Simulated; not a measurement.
hydrogen bromide (HBr), singlet, at a GFN2-xTB geometry. Base run: B3LYP/def2-TZVP run with an electronic-structure code.

Geometry (Å):
```xyz
2

Br     0.0000     0.0000    -0.0389
H      0.0000     0.0000     1.3627
```
All else is at the program's defaults.
Base energy -2574.78860 Eh.

The base run was repeated with changes; each row names its change, and settings that it needs were set with it.

```tsv
change	ΔE vs base (kcal/mol)	<S^2>
base	0.000	0.000
charge = 1; multiplicity = 2; reference = restricted open-shell	273.2	0.750
charge = 0; multiplicity = 3; reference = restricted open-shell	149.8	2.000
charge = -1; multiplicity = 2; reference = restricted open-shell	44.94	0.750
charge = 1; multiplicity = 4; reference = restricted open-shell	444.5	3.750
charge = 2; multiplicity = 1	803.1	0.000
charge = 0; multiplicity = 3	…	…
charge = 0; multiplicity = 5	…	…
reference = unrestricted	-0.018	0.000
charge = 1; multiplicity = 4	…	…
charge = 0; multiplicity = 5; reference = restricted open-shell	424.2	6.000
charge = -1; multiplicity = 2	44.63	0.751
charge = 1; multiplicity = 2	…	…
```

Problem. What belongs in the gaps?

Solution. 
- charge = 0; multiplicity = 3, ΔE vs base (kcal/mol): 148.8
- charge = 0; multiplicity = 3, <S^2>: 2.003
- charge = 0; multiplicity = 5, ΔE vs base (kcal/mol): 423.5
- charge = 0; multiplicity = 5, <S^2>: 6.001
- charge = 1; multiplicity = 4, ΔE vs base (kcal/mol): 443.6
- charge = 1; multiplicity = 4, <S^2>: 3.752
- charge = 1; multiplicity = 2, ΔE vs base (kcal/mol): 272.3
- charge = 1; multiplicity = 2, <S^2>: 0.753

All states are at the same geometry, so the differences are vertical. Another spin state of an ion may lie lower. Anions depend strongly on diffuse functions, and one that lies above the neutral species isn't bound at this level. A row whose <S^2> is well above S(S+1) is a mixture of spin states.
